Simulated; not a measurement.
Program: an electronic-structure code.

Input file:

```yaml
crystal:
  lattice:
    - [6.62, 0.0, 0.0]
    - [-4.965, 8.599632, 0.0]
    - [0.0, 0.0, 5.27614]
  atoms:
    - { symbol: Sc, position: [0.01284027, 0.00802639, -0.02479894] }
    - { symbol: Sc, position: [0.1939358, 0.22924744, 0.4983288] }
    - { symbol: Sc, position: [0.00928386, 0.33308286, 0.02762739] }
    - { symbol: Sc, position: [0.14441439, 0.55154899, 0.51745272] }
    - { symbol: Sc, position: [-0.04280843, 0.67584861, 0.02103694] }
    - { symbol: Sc, position: [0.17706077, 0.89927838, 0.51892371] }
    - { symbol: Sc, position: [0.50364996, 0.01519597, -0.01679364] }
    - { symbol: Sc, position: [0.67700035, 0.19767555, 0.48098792] }
    - { symbol: Sc, position: [0.51276618, 0.33820613, -0.01091604] }
    - { symbol: Sc, position: [0.66177611, 0.55902517, 0.48770431] }
    - { symbol: Sc, position: [0.49243961, 0.65249358, -0.01928622] }
    - { symbol: Sc, position: [0.65977676, 0.87787249, 0.53175418] }
    - { symbol: H, position: [0.49360388, 0.64039886, 0.64599187] }
basis:
  ecutwfc: 420.0
kpoints:
  mp_grid: { grid: [2, 1, 2] }
hamiltonian:
  xc: pbesol
scf:
  occupations: { method: fermi_dirac, width: 0.1 }
  lower_state_search: "off"
  max_iter: 65
md:
  timestep: 0.5
  n_steps: 25
  ensemble: berendsen
  temperature: 840.0
  initial_velocities: maxwell_boltzmann
  seed: 159144
  friction: 0.01
```

Command:

```bash
$ dft run input.yaml --threads 1 --pin off --max-ram 3072MiB --backend cpu --events-out ev --progress --plain --runs-dir out
```

Q: Does this input run?

A: The input was rejected before any iteration.

```
Error: YAML parse error: error: line 33 column 13: unknown variant `berendsen`, expected one of nve, nve_milne, nvt_langevin, nvt_nose_hoover, npt_langevin
  --> <input>:33:13
   |
31 |   timestep: 0.5
32 |   n_steps: 25
33 |   ensemble: berendsen
   |             ^ unknown variant `berendsen`, expected one of nve, nve_milne, nvt_langevin, nvt_nose_hoover, npt_langevin
34 |   temperature: 840.0
35 |   initial_velocities: maxwell_boltzmann
```

Cost: the PBEsol dynamics run behind this (13 atoms in its input) lasted 0.02 s of wall time on one thread of Arm Neoverse V1. The host was shared, so the time is rough. The program was a development build.
